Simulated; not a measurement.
Reactions of C2H6BN, SMILES `BC(C)=N`.

Calculated with an electronic-structure code (gas phase, PBE0-D4/def2-TZVP geometries, no zero-point term in ΔE). CBS: MP2 limit from def2 TZ/QZ plus the TZ coupled-cluster correction, frozen cores. This one scheme is used for every species, atoms too. Open shells (•) are unrestricted, without spin–orbit coupling. Spin–orbit coupling would lower the free atoms: a little for B, C. Bonds to Br are less sure, by a few kJ/mol each and by 10 to 20 or more in all where they break to atoms, as the def2 sets lack core-valence functions. Scalar relativity is left out up to krypton. One conformer a species, not always the lowest.

Task: Order these by ΔE at CCSD(T)/CBS, lowest first. (Estimate.)
A. `BC(C)=N` + `F[SiH]1CC1` → `B[C@@H]1C[Si@@H]1F` + `CC=N`
B. `BC(C)=N` + H–F → `CC(=N)F` + BH₃
C. `BC(C)=N` + `CNCF` → `BN(C)CF` + `CC=N`
D. `BC(C)=N` + `CC(N)O` → `BNC(C)O` + `CC=N`
E. `BC(C)=N` → B• + 2 C• + 6 H• + N•
F. `BC(C)=N` + H–F → `BC(=N)F` + CH₄
G. `BC(C)=N` + `C[SiH](O)Br` → `BO[SiH](C)Br` + `CC=N`

Result: D (-36.8 kcal/mol), C (-34.8 kcal/mol), G (-32.7 kcal/mol), A (-13.0 kcal/mol), F (+2.0 kcal/mol), B (+9.2 kcal/mol), E (+905.9 kcal/mol).

Largest T1 diagnostic: 0.015, for `BC(C)=N`.

Wall-clock times of runs on species here (2 to 13 atoms): PBE0-D4/def2-TZVP relaxation (15 runs), 0.76 to 83 s each; PBE0-D4/def2-TZVP vibrational analysis (11 runs), 1.2 s to 2.3 min each. They ran on 2 to 4 threads of various AMD EPYC, Arm Neoverse and Intel Xeon processors (where recorded). Some hosts were shared, so the times are rough. The program was a development build.
